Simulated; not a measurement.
Species: Ag IV. Configuration: [Kr] 4d7 5s1 (not the ground configuration). All-electron calculation, Dirac Kohn-Sham, Wu-Cohen GGA, spin-unpolarised, spherical densities, finite nucleus; open shells fill j = l - 1/2 first; Fermi nuclear charge, rms radius 4.5454 fm. Program: a radial shooting solver on a logarithmic mesh with Libxc functionals.

Spin-orbit splittings of the eigenvalues, e(l+1/2) - e(l-1/2), with zeta = 2 splitting/(2l+1) and mean radii in bohr:

shell  occ.  splitting (eV)  zeta (eV)  <r> j=l-1/2  <r> j=l+1/2
2p        6           175.3      116.9       0.1141       0.1192
3p        6           30.96      20.64       0.3600       0.3710
3d       10           6.237      2.495       0.3437       0.3472
4p        6           5.333      3.556       0.9596       0.9880
4d        7          0.7090     0.2836        1.210        1.222

Run time: the run behind this took 0.11 s of wall time on one thread (processor not recorded).
